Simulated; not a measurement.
A set of 12 reactions (ligand exchange), with CCSD(T)/CBS values in kJ/mol:

| reaction | ΔE |
| --- | --- |
| `[CH3][Cd][Cl]` + CH₃OH → `C[O][Cd][Cl]` + CH₄ | -5.3 |
| `FC1=N[SiH]1Cl` + NH₃ → `N[SiH]1N=C1F` + HCl | 20.9 |
| `[OH][Ga]([SH])[SiH2]F` + H–F → `[OH][Ga]([F])[SH]` + `F[SiH3]` | -69.6 |
| `C[Si](O)(F)[AlH][OH]` + H₂Te → `C[Si](O)(F)[TeH]` + `[OH][AlH2]` | -80.0 |
| `COB(F)F` + HBr → `FB(F)Br` + CH₃OH | 68.7 |
| `FB(F)C1CC1` + `CNC` → `CN(C)B(F)F` + `C1CC1` | -94.6 |
| `NC(O)O[SiH3]` + `CCB(O)S` → `CCB(S)O[SiH3]` + `NC(O)O` | -4.1 |
| `[SH][Al]([Cl])[Br]` + `O[SiH3]` → `[SiH3][O][Al]([Cl])[Br]` + H₂S | -44.4 |
| `C[SiH2][GaH][CH](O)F` + HCl → `C[SiH2][GaH][Cl]` + `OCF` | -166.1 |
| `O=[CH][AlH][OH]` + NH₃ → `[NH2][AlH][CH]=O` + H₂O | 40.1 |
| `[SiH3]N[AsH2]` + `O[SiH3]` → `[SiH3]O[AsH2]` + `N[SiH3]` | -0.8 |
| `BC(=O)O` + `NC(F)S` → `BNC(F)S` + `O=CO` | -136.4 |

Program: an electronic-structure code. Geometries: PBE0-D4/def2-TZVP. ΔE: electronic, gas phase. CCSD(T)/CBS is the MP2 limit (def2-TZVPP, def2-QZVPP) plus CCSD(T) − MP2 in def2-TZVPP, frozen cores. This one scheme is used for every species. Functionals use def2-TZVPP. B3LYP here is the variant with VWN-RPA as its local correlation; programs differ in this. def2 core potentials past Kr. For As, Br, Cd, Ga, Te outer-core shells are correlated without core-valence functions, which leaves a few kJ/mol of doubt a bond. Scalar relativity is left out up to krypton. One conformer a species, not always the lowest.

Question: Give the mean, mean absolute and largest difference (level minus CCSD(T)/CBS, kJ/mol) for: r2SCAN-D4, PBE0-D4, B3LYP-D4, ωB97X-V, ωB97M-V, PBE, r2SCAN, PBE0, CCSD(T)/def2-TZVPP, HF/def2-QZVPP, MP2/def2-QZVPP, SCS-MP2/def2-QZVPP, HF/CBS(def2), MP2/CBS(def2). (An estimate is asked.)

Answer: Computed: 
```tsv
level	mean	mean absolute	largest
r2SCAN-D4	0.1	3.2	6.3
PBE0-D4	2.7	3.7	9.9
B3LYP-D4	-0.3	2.9	6.0
ωB97X-V	-0.4	3.0	-10.9
ωB97M-V	-0.3	1.9	-7.4
PBE	4.5	6.3	14.6
r2SCAN	0.0	3.7	6.9
PBE0	2.6	4.3	10.5
CCSD(T)/def2-TZVPP	-0.2	2.8	-8.1
HF/def2-QZVPP	-7.5	12.9	-37.5
MP2/def2-QZVPP	-1.9	3.8	-12.4
SCS-MP2/def2-QZVPP	-3.0	3.6	-15.8
HF/CBS(def2)	-7.6	13.0	-37.8
MP2/CBS(def2)	-1.5	4.0	-15.2
```

The largest T1 diagnostic in the set is 0.019, for `BC(=O)O` (customary mark 0.02).

CCSD(T)/CBS is a level of theory with its own doubt, and the functionals carry their triple-zeta basis error, so these figures describe this set and don't rank the functionals.

Wall-clock times of runs on species here (2 to 15 atoms): PBE0-D4/def2-TZVPP single point (44 runs), 0.15 to 8.6 s each on 2 to 4 threads, plus one NVIDIA H100 GPU for 3 of the runs; B97M-V/def2-TZVPP single point (38 runs), 0.45 to 17 s each on 2 to 4 threads, plus one NVIDIA H100 GPU for one of the runs; MP2/def2-QZVPP single point (30 runs), 3.8 to 43 s each on 2 to 4 threads, plus one NVIDIA H100 GPU for 3 of the runs; PBE0-D4/def2-TZVP vibrational analysis (38 runs), 0.8 s to 4.2 min each on 2 to 4 threads, plus one NVIDIA H100 GPU for one of the runs. They ran on various AMD EPYC, Arm Neoverse and Intel Xeon processors (where recorded). Some hosts and some GPUs were shared with other jobs. The program was a development build.
